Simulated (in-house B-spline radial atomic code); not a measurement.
Radial electron density of Cf4+, [Rn] (5f5/2)6 (5f7/2)2. Method: Dirac-Hartree-Fock, average of the jj configuration, Fermi nucleus of rms radius 5.84348 fm. Calculated with an all-electron radial atomic-structure program (B-spline basis).

Columns: r (bohr), 4πr²n(r) (electrons per bohr), bar.

```
0.000254      5.1 #
0.000315    6.975 ##
0.000392    9.498 ##
0.000487     12.8 ###
0.000606    17.15 ####
0.000753    22.75 #####
0.000937    29.96 #######
 0.00116    38.82 #########
 0.00145    50.27 ###########
  0.0018    63.65 ###############
 0.00224    79.39 ##################
 0.00278    96.71 ######################
 0.00346    115.1 ##########################
  0.0043    132.5 ##############################
 0.00534    146.9 ##################################
 0.00664      156 ####################################
 0.00826    157.7 ####################################
  0.0103    152.3 ###################################
  0.0128    143.2 #################################
  0.0159    137.1 ###############################
  0.0197    141.3 ################################
  0.0245    158.5 ####################################
  0.0305    181.1 #########################################
  0.0379    192.8 ############################################
  0.0471    182.9 ##########################################
  0.0586    162.3 #####################################
  0.0728    158.3 ####################################
  0.0906    178.8 #########################################
   0.113    189.1 ###########################################
    0.14    160.4 #####################################
   0.174    124.9 #############################
   0.216    128.2 #############################
   0.269    141.1 ################################
   0.334    112.9 ##########################
   0.416    67.42 ###############
   0.517    49.52 ###########
   0.642    46.72 ###########
   0.799    36.75 ########
   0.993    24.56 ######
    1.23    16.54 ####
    1.53    10.25 ##
    1.91    4.783 #
    2.37    1.541 
    2.95   0.2992 
    3.66   0.0329 
    4.56 0.001638 
    5.66 3.448e-05
```

On this grid the curve has 4 maxima, near 0.00826, 0.0379, 0.113, 0.269 bohr.

The 6p1/2 radial function P(r) = rR(r), positive near the nucleus, with its small component Q(r) (sign convention: Q ≈ (P' + κP/r)/2c):

```csv
r (bohr),P,Q
0.000204,0.003922,0.01053
0.000315,0.006002,0.01438
0.000487,0.00882,0.01942
0.000753,0.01281,0.02593
0.00116,0.01862,0.03408
0.0018,0.02759,0.04413
0.00278,0.04141,0.05535
0.0043,0.06302,0.06636
0.00664,0.09543,0.07374
0.0103,0.1399,0.07175
0.0159,0.1847,0.05348
0.0245,0.1932,0.01674
0.0379,0.09806,-0.02604
0.0586,-0.1244,-0.04152
0.0906,-0.2723,-0.008487
0.14,0.003344,0.02866
0.216,0.3803,0.008782
0.334,-0.06254,-0.02082
0.517,-0.5558,-0.001384
0.799,0.2749,0.01353
1.23,1.009,0.003743
1.91,0.6169,-0.001633
2.95,0.1222,-0.0006355
4.56,0.005521,-3.664e-05
```

Time and hardware: the run behind this took 1.4 s on one thread (processor not recorded).
